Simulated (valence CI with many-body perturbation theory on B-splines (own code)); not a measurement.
Which ion has this spectrum?

A relativistic CI+MBPT calculation for an atom or ion with 33 electrons gives these levels (eV):

| J | Parity | E | g |
| --- | --- | --- | --- |
| 3/2 | odd | 0.0 | 1.32 |
| 3/2 | even | 319.5 | 0.78 |
| 5/2 | even | 545.2 | 1.19 |
| 5/2 | odd | 881.9 | 0.84 |
| 7/2 | odd | 955.4 | 1.13 |
| 3/2 | odd | 1230.8 | 1.45 |
| 5/2 | odd | 1239.6 | 1.18 |
| 1/2 | odd | 1253.0 | 0.64 |
| 5/2 | even | 1455.0 | 1.45 |
| 1/2 | even | 1483.9 | 1.99 |
| 3/2 | even | 1485.3 | 1.18 |
| 5/2 | even | 1547.2 | 0.96 |
| 3/2 | even | 1549.4 | 0.88 |
| 1/2 | even | 1549.6 | 0.19 |

The energies are calculated, and their last digits are not significant.

Task: Which is it?
A. Og85+
B. Fl81+
C. Ts84+
D. Lv83+

Result: C. Ts84+, ground level (4s^2 4p1/2^2 4p3/2) J=3/2.

Timing: the calculation behind this needed 4.7 min on one thread of Arm Neoverse V1. The host was shared with other jobs.
